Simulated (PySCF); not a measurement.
Static response to an electric field

Species: C6H9BFN.
Numbering: `[BH3-:1][NH2+:2][c:3]1[cH:4][cH:5][cH:6][cH:7][c:8]1[F:9]` (hydrogens: H10, H11, H12 on B1; H13, H14 on N2; H15 on C4; H16 on C5; H17 on C6; H18 on C7)

Geometry (PBE0-D3(BJ)/def2-SVP, Å), atoms numbered from 1 in this order:
```xyz
18
C6H9BFN angstrom
B     -2.693    0.328   -0.933
N     -1.710    0.590    0.370
C     -0.307    0.405    0.131
C      0.219   -0.843   -0.192
C      1.580   -0.975   -0.452
C      2.415    0.142   -0.409
C      1.896    1.396   -0.097
C      0.540    1.510    0.168
F      0.013    2.697    0.482
H     -2.279    1.074   -1.806
H     -3.811    0.612   -0.520
H     -2.566   -0.859   -1.203
H     -2.031   -0.026    1.118
H     -1.871    1.548    0.686
H     -0.453   -1.701   -0.254
H      1.988   -1.956   -0.703
H      3.481    0.038   -0.621
H      2.521    2.290   -0.055
```

Level: wB97X-D/def2-SVPD (PySCF), static field, nuclei fixed, core orbitals frozen in the response. The polarisability tensor in these axes (au):

```
x   120.30  -0.27  -4.31
y    -0.27  99.16   5.77
z    -4.31   5.77  67.43
```

**Question.** Diagonalise the tensor; give its mean and Δα, where Δα² is half the sum of the squared differences of the eigenvalues.

**Answer.** Principal values 66.09, 100.13 and 120.68 au; mean 95.63 au = 14.17 Å³ = 15.77 × 10⁻⁴⁰ C²·m²/J; Δα = 47.75 au (50 % of the mean).

**Question.** What is the dipole moment, and where does it point?

**Answer.** (3.99, -0.58, 3.37) D, 5.25 D in size, pointing from the negative to the positive side. Measured along this direction, the outermost atoms are H11 at the negative end and H17 at the positive end.

**Question.** In a dilute gas of rigid molecules at 500 K, how does the orientational term μ²/3kT compare with the electronic polarisability?

**Answer.** In Gaussian units μ²/3kT = 133.19 Å³ against 14.17 Å³, a ratio of 9.40; the Debye molar polarisation (4π/3)N_A(α + μ²/3kT) is 371.7 cm³/mol, leaving out the vibrational part.

**Question.** What molar refraction does this α imply?

**Answer.** Lorentz–Lorenz: R = (4π/3)N_A α = 2.5225 cm³/(mol·Å³) × 14.17 Å³ = 35.7 cm³/mol, in the limit of long wavelengths.

**Question.** Find the Langevin capture rate constant for H3+ (3.023 u) meeting this molecule (125.081 u), k = 2.342 × 10⁻⁹ cm³/s × √(α in Å³ / reduced mass in u).

**Answer.** The reduced mass is 2.95 u, so k = 5.13 × 10⁻⁹ cm³/s. The formula leaves out the permanent dipole, which adds to the capture rate.

**Question.** Give the principal axes and the span of the nuclei along them.

**Answer.** Largest value along (1.00, -0.03, -0.08), where the nuclei span 7.29 Å; middle along (0.05, 0.98, 0.17), 4.68 Å; least along (0.08, -0.17, 0.98), 3.08 Å. The response follows the extents in order.

Geometry: PBE0-D3(BJ)/def2-SVP, one conformer, isolated molecule.

Time and hardware: the TDDFT wB97X-D/def2-SVPD run behind this (18 atoms in its input) took 2.7 min of wall time on one thread (processor not recorded).
